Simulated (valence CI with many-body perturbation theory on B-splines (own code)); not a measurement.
# Mt⁹⁶⁺: electric-dipole lines

Computed by valence CI with perturbative core correlation (CI+MBPT): three valence electrons over a frozen Dirac-Fock core [Ne], radial functions for each j: 11 s, 11 p, 9 d, 7 f, 5 g, 2 h, 1 i, with the one-electron correlation potential Σ1, the two-electron term Σ2, the three-electron term Σ3, Breit, model QED; selected CI, second order for the rest (own B-spline code, finite nucleus).

No measured spectrum was set against this ion. As an estimate, large intervals hold to a few tenths of a per cent, small ones and those within an open d or f shell to about a per cent.

Lines 1 to 50 of 244 in falling wavelength, among levels below 511.04 Ry, chosen from the strongest by gf and those to the six lowest levels. Wavelengths and rates use the calculated energies. Electric multipoles are in the length gauge, E1 and E2 with the static RPA response of the core. Weak lines are less certain than strong ones. Lines between different terms over intervals too small for the method are left out, as are lines whose strength nearly cancels. The highest levels of a list are the least certain.

Levels are named by their leading jj configuration (3d3/2^4 stands for four electrons in 3d with j = 3/2), which in mixed levels can hold well under half, so a name can repeat and another be missing. Letters in brackets count levels of one name in rising energy.

```tsv
λ vac (Å)	Upper	Lower	A (s⁻¹)	log gf	Branch %
47.03	(3s 3p1/2 3p3/2) J=3/2 [a]	(3s^2 3p3/2) J=3/2	3.98e+09	-2.28	0.4
45.61	(3p1/2 3p3/2 3d5/2) J=9/2	(3s 3p3/2 3d5/2) J=7/2 [b]	2.01e+10	-1.20	0.1
43.12	(3s 3p1/2 3d3/2) J=3/2 [a]	(3s 3p1/2 3p3/2) J=3/2 [b]	3.31e+09	-2.43	2.2
42.04	(3s 3p1/2 3p3/2) J=5/2	(3s^2 3p3/2) J=3/2	4.08e+10	-1.19	77.4
41.86	(3s 3p1/2 3d5/2) J=7/2	(3s^2 3d5/2) J=5/2	5.61e+10	-0.93	2.4
40.87	(3p1/2 3p3/2 3d3/2) J=7/2	(3s 3p3/2 3d3/2) J=5/2 [b]	3.50e+10	-1.15	0.0
40.82	(3s 3d3/2 3d5/2) J=7/2 [a]	(3s 3p3/2 3d5/2) J=5/2 [b]	3.24e+10	-1.19	0.0
40.01	(3s 3p1/2 3d3/2) J=3/2 [a]	(3s 3p1/2 3p3/2) J=5/2	3.51e+09	-2.47	2.4
39.66	(3p1/2 3p3/2 3d5/2) J=5/2 [a]	(3s 3p3/2 3d5/2) J=3/2 [a]	5.07e+10	-1.14	0.1
39.60	(3p1/2 3p3/2 3d3/2) J=7/2	(3s 3p3/2 3d3/2) J=7/2	4.20e+10	-1.10	0.0
39.49	(3s 3p1/2 3d5/2) J=5/2 [b]	(3s^2 3d5/2) J=5/2	4.70e+10	-1.18	1.9
39.08	(3s 3p1/2 3p3/2) J=3/2 [b]	(3s^2 3p3/2) J=3/2	6.55e+10	-1.22	0.4
38.99	(3s 3p1/2 3d5/2) J=3/2	(3s^2 3d5/2) J=5/2	6.36e+10	-1.24	1.3
38.77	(3s 3p1/2^2) J=1/2	(3s^2 3p1/2) J=1/2	1.05e+11	-1.33	100.0
38.56	(3s 3p1/2 3d3/2) J=5/2	(3s 3p1/2 3p3/2) J=3/2 [b]	3.03e+10	-1.39	32.7
38.12	(3s 3p3/2 3d3/2) J=5/2 [a]	(3s 3p3/2^2) J=5/2	5.38e+10	-1.15	0.1
37.97	(3p1/2^2 3p3/2) J=3/2	(3s 3p1/2 3p3/2) J=3/2 [b]	9.33e+10	-1.09	1.2
37.67	(3p1/2 3p3/2 3d3/2) J=5/2 [a]	(3s 3p3/2 3d3/2) J=5/2 [a]	7.39e+10	-1.02	0.2
37.54	(3p1/2^2 3d5/2) J=5/2	(3s 3p1/2 3d5/2) J=3/2	7.60e+10	-1.02	2.9
37.38	(3p1/2 3p3/2 3d5/2) J=3/2 [a]	(3s 3p3/2 3d5/2) J=5/2 [a]	9.80e+10	-1.09	0.2
37.21	(3p1/2 3p3/2 3d5/2) J=7/2 [b]	(3s 3p3/2 3d5/2) J=7/2 [a]	4.42e+10	-1.13	0.1
37.11	(3p1/2 3p3/2 3d5/2) J=5/2 [a]	(3s 3p3/2 3d5/2) J=5/2 [a]	4.86e+10	-1.22	0.1
37.09	(3p1/2^2 3d5/2) J=5/2	(3s 3p1/2 3d5/2) J=5/2 [b]	8.10e+10	-1.00	3.1
36.34	(3s 3p1/2 3d3/2) J=3/2 [a]	(3s 3p1/2 3p3/2) J=3/2 [a]	2.27e+10	-1.75	15.2
36.05	(3s 3p1/2 3d3/2) J=5/2	(3s 3p1/2 3p3/2) J=5/2	2.12e+10	-1.61	22.9
36.03	(3p1/2 3p3/2^2) J=3/2	(3s 3p3/2^2) J=5/2	1.18e+11	-1.04	0.1
35.95	(3p1/2^2 3d3/2) J=3/2	(3p1/2^2 3p3/2) J=3/2	1.09e+11	-1.07	26.7
35.94	(3s 3p1/2 3p3/2) J=1/2	(3s^2 3p3/2) J=3/2	7.61e+10	-1.53	0.1
35.79	(3p1/2 3p3/2 3d5/2) J=5/2 [b]	(3s 3p3/2 3d5/2) J=7/2 [a]	7.84e+10	-1.04	0.1
35.54	(3p1/2^2 3p3/2) J=3/2	(3s 3p1/2 3p3/2) J=5/2	1.36e+11	-0.99	1.7
35.53	(3p1/2 3p3/2 3d3/2) J=5/2 [b]	(3s 3p3/2 3d3/2) J=7/2	1.19e+11	-0.87	0.1
35.45	(3p1/2 3p3/2 3d5/2) J=7/2 [a]	(3s 3p3/2 3d5/2) J=9/2	1.15e+11	-0.76	0.2
35.44	(3p1/2^2 3d3/2) J=3/2	(3s 3p1/2 3d3/2) J=5/2	1.68e+11	-0.90	40.9
35.22	(3p1/2^2 3d5/2) J=5/2	(3s 3p1/2 3d5/2) J=7/2	1.54e+11	-0.77	6.0
34.96	(3p1/2 3p3/2 3d5/2) J=9/2	(3s 3p3/2 3d5/2) J=9/2	8.04e+10	-0.83	0.3
34.26	(3p1/2 3d3/2^2) J=3/2	(3p1/2 3p3/2 3d3/2) J=5/2 [b]	9.47e+10	-1.18	0.1
33.32	(3s 3p1/2 3d3/2) J=1/2	(3s 3p1/2 3p3/2) J=3/2 [b]	7.06e+09	-2.63	0.0
33.05	(3s 3p1/2 3d3/2) J=5/2	(3s 3p1/2 3p3/2) J=3/2 [a]	9.61e+07	-4.03	0.1
32.62	(3p1/2^2 3p3/2) J=3/2	(3s 3p1/2 3p3/2) J=3/2 [a]	2.12e+10	-1.87	0.3
31.16	(3s 3p1/2 3d3/2) J=3/2 [b]	(3s 3p1/2 3p3/2) J=3/2 [b]	1.77e+09	-2.99	0.0
31.16	(3s^2 3d3/2) J=3/2	(3s^2 3p3/2) J=3/2	4.17e+08	-3.61	0.0
29.50	(3s 3p1/2 3d3/2) J=3/2 [b]	(3s 3p1/2 3p3/2) J=5/2	3.82e+10	-1.70	0.0
29.12	(3s 3p1/2 3d3/2) J=1/2	(3s 3p1/2 3p3/2) J=3/2 [a]	1.36e+10	-2.46	0.0
27.46	(3s 3p1/2 3d3/2) J=3/2 [b]	(3s 3p1/2 3p3/2) J=3/2 [a]	4.28e+07	-4.71	0.0
16.08	(3s 3p1/2 3d5/2) J=5/2 [b]	(3s^2 3d3/2) J=3/2	4.66e+11	-0.96	18.6
15.74	(3p1/2^2 3d5/2) J=5/2	(3s 3p1/2 3d3/2) J=3/2 [b]	4.45e+11	-1.00	17.3
15.65	(3s 3p3/2 3d5/2) J=3/2 [a]	(3s 3p3/2^2) J=3/2	9.10e+11	-0.87	5.9
15.64	(3p1/2 3p3/2 3d5/2) J=9/2	(3s 3p3/2 3d3/2) J=7/2	3.26e+11	-0.92	1.2
15.53	(3p1/2 3p3/2 3d5/2) J=5/2 [a]	(3s 3p3/2 3d3/2) J=5/2 [b]	2.68e+11	-1.23	0.8
15.15	(3s 3d3/2 3d5/2) J=3/2 [b]	(3s 3p3/2 3d3/2) J=1/2 [b]	9.60e+11	-0.88	0.6
```

Q: How does gf follow from A for the line at 15.65 Å?

A: gf = 1.4992 × (2J+1)_upper × A / σ², with σ = 6391582 cm⁻¹ and 2J+1 = 4: gf = 0.134.

Cost: the run behind this took 1.7 min on one thread of Arm Neoverse V1. The host was shared with other jobs.
